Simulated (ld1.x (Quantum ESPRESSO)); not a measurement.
Logarithmic derivatives: Yb, PAW

```
Element                 : ytterbium (Yb)
Generator               : ld1.x (Quantum ESPRESSO) 7.5
Type                    : PAW
Functional              : LDA (PZ)
Relativity              : scalar-relativistic
Frozen core             : [Kr] 4d10
Valence charge          : 24
Reference configuration : 4f14 5s2 5p6 5d0 6s1 6p0 (charge +1)
Partial waves           : 5s (bound): rcut 1.60, rcutus 1.95 bohr; 6s (bound): rcut 1.60, rcutus 1.95 bohr; 5p (bound): rcut 1.90, rcutus 2.40 bohr; 6p (bound, empty): rcut 1.90, rcutus 2.40 bohr; 5d (bound, empty): rcut 1.90, rcutus 2.45 bohr; 5d channel at 1.3 Ry: rcut 1.90, rcutus 2.45 bohr; 4f (bound): rcut 0.70, rcutus 0.80 bohr; 4f channel at 2.65 Ry: rcut 0.70, rcutus 0.80 bohr
Local potential         : all-electron potential smoothed inside 1.95 bohr (lloc = -1)
Core correction         : Bessel-smoothed model core inside 0.40 bohr
Augmentation charge     : PSQ, inside the norm-conserving radii
```

The phase is arctan(r·u′/u) with u = r·R(r), unwrapped; energies in Ry, scanned from -7 to 5 Ry. A pole is an energy at which the radial function vanishes at the test radius. The pseudo phase is shifted by a multiple of π to meet the all-electron one at the reference energy, and phase errors are pseudo minus all-electron; the curves can meet again beyond the range given. Levels narrower than the energy grid can be missing from the lists of poles.

```csv
channel,radius (bohr),reference energy (Ry),"poles, all-electron","poles, pseudo",unbroken range about the reference energy with phases within 0.05 rad,phase error 1 Ry above the reference energy (rad)
s,2.64,-0.70,"-4.49, 2.75","-4.49, 2.78",the whole range,+0.001
p,2.64,-0.42,"-2.31, 4.45","-2.44, 3.49",-2.3 to 0.4,-0.088
d,2.64,-0.50,0.57,"-0.85, 0.52, 2.85",-0.6 to 1.9,-0.014
f,2.64,-0.74,"-0.70, 3.94","-0.70, 3.94",the whole range,+0.000
```

The ghost test of this file was not conclusive. Its overlap operator is not positive definite in a basis up to 400 Ry (lowest eigenvalue p -0.72, d -3.54), so the file is unfit for use: the generalised eigenproblem breaks down once the basis is large enough, and its test numbers describe a broken file.

Phases in the p channel:

| E (Ry) | all-electron | pseudo |
| --- | --- | --- |
| -7.00 | 1.411 | 1.414 |
| -6.48 | 1.402 | 1.407 |
| -5.96 | 1.392 | 1.397 |
| -5.44 | 1.380 | 1.386 |
| -4.92 | 1.364 | 1.372 |
| -4.40 | 1.342 | 1.353 |
| -3.88 | 1.308 | 1.324 |
| -3.36 | 1.235 | 1.264 |
| -2.84 | 0.809 | 0.932 |
| -2.32 | -1.567 | -1.620 |
| -1.80 | -1.737 | -1.752 |
| -1.28 | -1.817 | -1.823 |
| -0.76 | -1.900 | -1.901 |
| -0.24 | -2.024 | -2.025 |
| 0.28 | -2.277 | -2.300 |
| 0.80 | -2.941 | -3.123 |
| 1.32 | -3.897 | -4.099 |
| 1.84 | -4.316 | -4.437 |
| 2.36 | -4.487 | -4.576 |
| 2.88 | -4.579 | -4.653 |
| 3.40 | -4.637 | -4.705 |
| 3.92 | -4.678 | -4.745 |
| 4.44 | -4.712 | -4.781 |
| 4.96 | -4.742 | -4.815 |

Cost: the run behind this needed 4.2 s of wall time on one thread (processor not recorded).
